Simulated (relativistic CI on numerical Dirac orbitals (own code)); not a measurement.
Method of calculation: Dirac-Coulomb-Breit CI, separate exchange-only KLI orbitals for each configuration, model QED (radiative potential, 1s self-energy scaled to tabulated hydrogen-like ionisation energies), unscaled Slater integrals (own radial code, finite nucleus).

Configuration list (outside the closed core [Kr] 4d10): 4f¹⁴5s²5p⁴, 4f¹⁴5s5p⁵, 4f¹⁴5s²5p³5d, 4f¹⁴5p⁶, 4f¹⁴5s5p⁴5d, 4f¹⁴5s²5p³5f, 4f¹⁴5s²5p³5g, 4f¹⁴5s5p⁴5f, 4f¹³5s²5p⁵, 4f¹⁴5p⁵5d, 4f¹⁴5s5p³5d², 4f¹⁴5s²5p³6s, 4f¹⁴5s²5p²5d5f, 4f¹⁴5s5p⁴5g, 4f¹⁴5s²5p³6p, 4f¹⁴5p⁵5f, 4f¹⁴5p⁵6s, 4f¹³5s²5p⁴5d, 4f¹⁴5s5p³5d6s, 4f¹⁴5s5p⁴6s, 4f¹⁴5s²5p²5f6s, 4f¹⁴5s²5p³6d, 4f¹⁴5s²5p²5d², 4f¹⁴5s²5p5d³, 4f¹⁴5s5p²5d³, 4f¹⁴5s²5p5d²5f, 4f¹⁴5s²5p5d²5g, 4f¹⁴5s5p²5d²5f, 4f¹⁴5p⁴5d², 4f¹⁴5p³5d³, 4f¹⁴5p³5d²5f, 4f¹⁴5p³5d²5g, 4f¹⁴5s²5p²6s², 4f¹⁴5s²5p5d6s², 4f¹⁴5s5p²5d6s², 4f¹⁴5s²5p5f6s², 4f¹⁴5s²5p5g6s², 4f¹⁴5s5p²5f6s². Double excitations out of closed p, d and f shells are left out; levels of such configurations are missing from the list, as are those of other unlisted configurations, and high levels can miss mixing partners. These lack a partner that the ground configuration has and come out too high: 4f¹³5s²5p⁴5d, 4f¹⁴5s²5p³6s, 4f¹⁴5s5p⁴5g, 4f¹⁴5s²5p³6p, 4f¹⁴5s5p⁴6s.

At this charge energies of transitions that change n are usually good to better than 1 %, and those within a shell (Δn = 0) to a few per cent.

Outline of the computed level scheme of Es XXXIV. Lowest level of each configuration: 4f¹⁴5s²5p⁴ ³P2 at 0.000 eV; 4f¹⁴5s²5p³5d ³D°2 at 124.127 eV; 4f¹⁴5s5p⁵ ³P°2 at 195.641 eV; 4f¹⁴5s²5p²5d² ³F2 at 251.807 eV; 4f¹⁴5s²5p³5f ³G3 at 301.397 eV.

Some strong electric-dipole decays among the lowest 45 levels: 4f¹⁴5s²5p³5d ³S°1 → 4f¹⁴5s²5p⁴ ³P2 (3.1e+12 s⁻¹); 4f¹⁴5s²5p³5d ³P°2 → 4f¹⁴5s²5p⁴ ³P2 (2.8e+12 s⁻¹); 4f¹⁴5s²5p³5d ³D°1 → 4f¹⁴5s²5p⁴ ¹S0 (2.7e+12 s⁻¹); 4f¹⁴5s²5p³5d ³D°3 → 4f¹⁴5s²5p⁴ ³P2 (2.6e+12 s⁻¹); 4f¹⁴5s²5p³5d ¹F°3 → 4f¹⁴5s²5p⁴ ¹D2 (9.7e+11 s⁻¹); 4f¹⁴5s²5p³5d ³P°2 → 4f¹⁴5s²5p⁴ ³P1 (7.9e+11 s⁻¹); 4f¹⁴5s²5p³5d ³D°3 → 4f¹⁴5s²5p⁴ ³P2 (7.4e+11 s⁻¹); 4f¹⁴5s5p⁵ ¹P°1 → 4f¹⁴5s²5p⁴ ³P2 (7.1e+11 s⁻¹).

LS names give the leading component of a level, which can be under half, so a name can repeat, a term be missing and a line seem to break the LS rules.

The run behind this needed 21 s on one thread of AMD EPYC 7R43 (Zen 3). The host was shared with other jobs, which can slow a run.
